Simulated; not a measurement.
Q: Charge is removed step by step from the 6s1/2 level of the astatine ion At+, starting from [Hg] 6p4. Calculated with a radial shooting solver on a logarithmic mesh with Libxc functionals: Dirac Kohn-Sham, PBE, spin-unpolarised, spherical densities, finite nucleus; open shells fill j = l - 1/2 first; Fermi nuclear charge, rms radius 5.5391 fm. At the starting occupation the eigenvalue is -27.338 eV. Estimate the energy to remove one whole electron from this level, the eigenvalue at the end, and how far E(n) bends from a straight line.

A: Delta-SCF 32.471 eV; final eigenvalue -37.727 eV; the deviation from the straight line is -1.299 eV at 0.5 electron removed, the largest on the grid computed. Slater's transition state (half an electron removed) gives 32.440 eV. Integrating minus the eigenvalue over the occupation (Janak's theorem) gives 32.471 eV. The mean slope of the eigenvalue, de/dn, is 10.4 eV per electron.

Run times: 5 timed runs behind this needed 0.17 to 0.18 s of wall time each (median 0.18 s), on one thread (processor not recorded).
